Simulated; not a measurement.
N III, configuration [He] 2s2 2p0.5 3s0.5 (fractional occupations, a model configuration).

Calculated with a radial shooting solver on a logarithmic mesh with Libxc functionals: scalar-relativistic Kohn-Sham, r2SCAN, spin-unpolarised, spherical densities, finite nucleus; meta-GGA in the generalised Kohn-Sham scheme; Fermi nuclear charge, rms radius 2.5582 fm.

Energy parts (eV):
total: -1426.588
kinetic: 1425.250
electron-nucleus: -3168.620
Hartree: 467.343
exchange-correlation: -150.561

Orbitals (lengths in bohr, moments of r in powers of bohr; r(max) is where P^2 peaks):
orbital  occ.  eigenvalue (eV)   <1/r>    <r^4>  r(max)
1s          2        -436.6607   6.661  0.01307  0.1482
2s          2         -54.5441   1.264    4.161  0.9426
2p        0.5         -41.9461   1.170    4.601  0.8497
3s        0.5         -14.9777  0.4002    244.3   3.081
3p          0         -12.1703  0.3747    314.5   3.248

The highest occupied level is 3s at -14.978 eV. The electron density at the nucleus is 215.8 e/bohr^3 (large components only).

The calculation behind this took 0.07 s (wall time) on one thread (processor not recorded).
